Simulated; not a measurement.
Reactions of CH6F2Si2, SMILES `F[SiH](F)C[SiH3]`.

Isolated molecules relaxed with PBE0-D4/def2-TZVP; ΔE leaves out vibrations. CCSD(T)/CBS adds triple-zeta CCSD(T) − MP2 to the extrapolated MP2 energy (def2 sets, frozen cores). This one scheme is used for every species. DFT in def2-TZVPP. For Br, Ge outer-core shells are correlated without core-valence functions, which leaves a few kJ/mol of doubt a bond. Scalar relativity is left out up to krypton. One conformer a species, not always the lowest.

| reaction | PBE0-D4 (kJ/mol) | CCSD(T)/CBS(def2) (kJ/mol) |
| --- | --- | --- |
| `F[SiH](F)C[SiH3]` + `[OH][AlH2]` → `F[SiH](F)C[O][AlH2]` + SiH₄ | 123 | 128 |
| `F[SiH](F)C[SiH3]` + `C[O][Zn][OH]` → `C[O][Zn][O][SiH3]` + `C[SiH](F)F` | -96 | -106 |
| `F[SiH](F)C[SiH3]` → `F[SiH2]C(F)[SiH3]` | 287 | 299 |
| `F[SiH](F)C[SiH3]` + `[NH2][GeH3]` → `F[SiH](F)[NH][GeH3]` + `C[SiH3]` | -70 | -75 |
| `F[SiH](F)C[SiH3]` + `N[SiH](F)Br` → `N[SiH]([SiH3])Br` + `FC[SiH](F)F` | 259 | 281 |
| `F[SiH](F)C[SiH3]` + H₂ → `F[SiH2]C[SiH3]` + H–F | 131 | 137 |
| `F[SiH](F)C[SiH3]` + `S[SiH](Cl)Cl` → `F[SiH](F)S[SiH](Cl)Cl` + `C[SiH3]` | -51 | -47 |
| `F[SiH](F)C[SiH3]` → `FC(F)([SiH3])[SiH3]` | 484 | 511 |
| `F[SiH](F)C[SiH3]` + HCl → `F[SiH](F)Cl` + `C[SiH3]` | -87 | -87 |
| `F[SiH](F)C[SiH3]` + `OCS` → `[SiH3]COCS` + `F[SiH2]F` | 104 | 104 |

Largest T1 diagnostic: 0.017, for `C[O][Zn][OH]`.

Wall-clock times of runs on species here: PBE0-D4/def2-TZVP vibrational analysis (21 runs), 0.15 s to 3.3 min each. They ran on 2 to 4 threads of various AMD EPYC, Arm Neoverse and Intel Xeon processors (where recorded), plus one NVIDIA H100 GPU for 2 of the runs. Some shared hosts and GPUs; development build.
